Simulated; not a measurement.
Reactions of C10H22S (`CCCCCCCCCCS`).

Calculated with an electronic-structure code (gas phase, PBE0-D4/def2-TZVP geometries, no zero-point term in ΔE). CCSD(T)/CBS adds triple-zeta CCSD(T) − MP2 to the extrapolated MP2 energy (def2 sets, frozen cores). This one scheme is used for every species, atoms too. No spin–orbit coupling; open shells (•) take unrestricted orbitals. Spin–orbit coupling would lower the free atoms: a little for C, S. Elements past krypton have def2 core potentials. For Te outer-core shells are correlated without core-valence functions, so the limit isn't a true one: a few kJ/mol of doubt a bond, and 10 to 20 or more in all where bonds break to atoms. Each species was taken in one conformer, which may not be the lowest.

**Question.** Order these by ΔE at CCSD(T)/CBS, lowest first. (Best estimate.)
A. `CCCCCCCCCCS` + NH₃ → `NCCS` + `CCCCCCCC`
B. `CCCCCCCCCCS` + propane → `CCCCCCCS` + `CCCCCC`
C. `CCCCCCCCCCS` → 10 C• + 22 H• + S•
D. `CCCCCCCCCCS` + H₂Te → `CCC[TeH]` + `CCCCCCCS`
E. `CCCCCCCCCCS` + H₂O → `CCCCCCCCO` + `CCS`

**Answer.** D (-2.2 kcal/mol), B (+0.7 kcal/mol), A (+7.3 kcal/mol), E (+13.5 kcal/mol), C (+3123.7 kcal/mol).

Largest T1 diagnostic: 0.010, for H₂Te.

Wall-clock times of runs on species here: PBE0-D4/def2-TZVP vibrational analysis (6 runs), 0.8 s to 2.5 min each. They ran on 2 to 4 threads of various AMD EPYC and Intel Xeon processors (where recorded). Some shared hosts; development build.
